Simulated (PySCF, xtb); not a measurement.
C2H3ClF2Si, SMILES C([Si](F)(F)Cl)=C. One conformer was computed; it need not be the lowest.

Harmonic wavenumbers (cm⁻¹) from xtb with GFN2-xTB at its own minimum, in rising order: 30, 126, 129, 169, 222, 249, 361, 495, 544, 730, 853, 865, 932, 1019, 1025, 1279, 1413, 1664, 3042, 3092, 3120.

### Question
What does PBE-D3(BJ)/def2-SVP (PySCF) give at its own minimum? (Estimate from the structure and the level; the computed values follow.)

### Answer
77, 144, 169, 215, 275, 305, 375, 511, 570, 713, 875, 933, 968, 980, 997, 1230, 1371, 1621, 3062, 3092, 3160. Paired by order, the mean absolute difference is 34 cm⁻¹ and the zero-point energies are 30.5 and 30.9 kcal/mol.
